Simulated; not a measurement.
`C[O][W]([OH])([Cl])([O]C)([O]C)[O]C` + `[OH][Ga]([F])[Cl]` → `C[O][W]([OH])([OH])([O]C)([O]C)[O]C` + `[F][Ga]([Cl])[Cl]`  (redistribution)

Calculated with an electronic-structure code (gas phase, PBE0-D4/def2-TZVP geometries, no zero-point term in ΔE). CCSD(T)/CBS adds triple-zeta CCSD(T) − MP2 to the extrapolated MP2 energy (def2 sets, frozen cores). Functionals use def2-TZVPP. B3LYP here is the variant with VWN-RPA as its local correlation; programs differ in this. Elements past krypton have def2 core potentials. For Ga, W outer-core shells are correlated without core-valence functions, which leaves a few kJ/mol of doubt a bond. Scalar relativity is left out up to krypton. Each species was taken in one conformer, which may not be the lowest.

```json
{"level": "BLYP-D4", "ΔE (kcal/mol)": "-0.4"}
{"level": "B3LYP-D4", "ΔE (kcal/mol)": "-1.1"}
{"level": "r2SCANh-D4", "ΔE (kcal/mol)": "-1.6"}
{"level": "CAM-B3LYP-D4", "ΔE (kcal/mol)": "-2.0"}
{"level": "r2SCAN", "ΔE (kcal/mol)": "-1.6"}
{"level": "CAM-B3LYP", "ΔE (kcal/mol)": "-2.8"}
{"level": "MP2/def2-TZVPP", "ΔE (kcal/mol)": "3.1"}
{"level": "SCS-MP2/def2-TZVPP", "ΔE (kcal/mol)": "1.8"}
```

(1) What does CCSD(T)/CBS give? (Estimate.)

Largest T1 diagnostic among the species: 0.021, so the coupled-cluster value is less sure than usual.

Answers

(1) Computed: +0.6 kcal/mol. The listed levels differ from it by -1.0, -1.7, -2.2, -2.6, -2.2, -3.4, 2.5, 1.2 kcal/mol.

From BLYP to BHLYP (50 % exact exchange), in def2-TZVPP and without D4, ΔE moves by −1.4 kcal/mol. At CCSD(T), def2-SVP lies −3.5 kcal/mol from the extrapolated value and def2-TZVPP −1.0 kcal/mol.

CCSD(T)/CBS has its own doubt, a few kJ/mol and more with outer-core shells, so smaller differences from it don't rank the levels.

Wall-clock times of runs on species here (4 to 25 atoms): BLYP-D4/def2-TZVPP single point (4 runs), 1.5 to 3.7 s each on 2 to 11 threads, plus one NVIDIA H100 GPU for 2 of the runs; CCSD(T)/def2-TZVPP single point (4 runs), 1.5 to 83 s each on 2 to 11 threads, plus one NVIDIA H100 GPU for 3 of the runs. The processor was AMD EPYC 7R13 (where recorded). Some hosts and some GPUs were shared, and the program was a development build.
